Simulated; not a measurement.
Basis sets compared for InMe2(NMe2) (C₄H₁₂InN). Charge 0, multiplicity 1. Geometry B3LYP-D4/def2-SVP. The program on 4 threads of Arm Neoverse V2 on a shared host; times are rough, and most runs start from earlier orbitals.

Cartesian coordinates in Å:
```
C 1.284 -1.816 -1.625
C -0.944 -1.982 1.667
C 0.513 1.889 -1.010
C -0.843 1.791 0.970
In 0.092 -1.013 0.013
N -0.093 1.044 -0.010
H 1.822 -1.007 -2.139
H 0.628 -2.323 -2.349
H 2.012 -2.549 -1.246
H -1.610 -2.772 1.289
H -1.539 -1.250 2.231
H -0.211 -2.444 2.346
H -0.240 2.478 -1.579
H 1.083 1.295 -1.743
H 1.216 2.630 -0.568
H -1.296 1.125 1.721
H -0.209 2.522 1.520
H -1.668 2.380 0.512
```

In the def2 sets In takes a core potential; there is no spin–orbit coupling. Another isomer (singlet) lies 0.35 eV lower at PBE0-D4/def2-TZVP; other spin states weren't run for this one.

Binding counts from free atoms (C triplet, In doublet, N quartet, H doublet) in the same basis, without a counterpoise term.

```csv
level,functions,energy (Eh),HOMO (eV),LUMO (eV),binding per atom (eV),wall time
PBE-D4/def2-SVP,156,-404.0621,-4.33,-1.14,3.77,1.9 s
PBE0-D4/def2-SVP,156,-404.0990,-5.50,-0.46,3.73,2.5 s
```

Problem. Estimate the rows for PBE-D4/def2-TZVP (with forces), PBE0-D4/def2-TZVP.

Solution. 
```
                         level  functions  energy (Eh)  HOMO (eV)  LUMO (eV)  binding per atom (eV)  wall time
PBE-D4/def2-TZVP (with forces)        277    -404.3128      -4.44      -1.26                   3.76      3.9 s
             PBE0-D4/def2-TZVP        277    -404.3418      -5.59      -0.59                   3.70      5.5 s
```
